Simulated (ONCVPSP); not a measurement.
## aluminium ONCV: all-electron and pseudo phase curves

```json
{
 "Element": "Al (Z = 13)",
 "Generator": "ONCVPSP 4.0.1",
 "Type": "optimised norm-conserving Vanderbilt (ONCV)",
 "Functional": "PBEsol",
 "Relativity": "scalar-relativistic",
 "Frozen core": "[Ne]",
 "Valence charge": "3",
 "Reference configuration": "3s2 3p1",
 "Partial waves": "3s: rc 2.30 bohr, ncon 4, nbas 8, qcut 2.8 1/bohr, 2 projectors, debl 3.5 Ha; 3p: rc 2.80 bohr, ncon 4, nbas 8, qcut 3.3 1/bohr, 2 projectors, debl 3.5 Ha",
 "Local potential": "polynomial inside 2.15 bohr (lpopt 2, dvloc0 0 Ha)",
 "Core correction": "none"
}
```

The phase is arctan(r·R′/R) of the radial function R(r), unwrapped; energies in Ha, scanned from -2 to 5 Ha. A pole is an energy at which the radial function vanishes at the test radius. The pseudo phase is shifted by a multiple of π to meet the all-electron one at the reference energy, and phase errors are pseudo minus all-electron; the curves can meet again beyond the range given. Levels narrower than the energy grid can be missing from the lists of poles.

```csv
channel,radius (bohr),reference energy (Ha),"poles, all-electron","poles, pseudo",unbroken range about the reference energy with phases within 0.05 rad,phase error 1 Ha above the reference energy (rad)
s,2.33,-0.28,0.72,"0.71, 4.74",below 2.3,-0.003
p,2.84,-0.10,"0.53, 3.30","0.53, 3.30",below 1.3,-0.011
```

Phases in the p channel:

```csv
E (Ha),all-electron,pseudo
-1.98,1.339,1.338
-1.62,1.302,1.301
-1.26,1.243,1.242
-0.90,1.129,1.127
-0.54,0.802,0.799
-0.18,-0.561,-0.561
0.18,-1.352,-1.353
0.54,-1.573,-1.577
0.90,-1.729,-1.740
1.26,-2.005,-2.051
1.62,-3.375,-3.567
1.98,-4.350,-4.377
2.34,-4.544,-4.552
2.70,-4.629,-4.631
3.06,-4.683,-4.683
3.42,-4.727,-4.727
3.78,-4.771,-4.772
4.14,-4.828,-4.836
4.50,-4.932,-4.978
4.86,-5.272,-5.960
```

Run time: the ONCVPSP run behind this needed 3.2 s on one thread (processor not recorded).
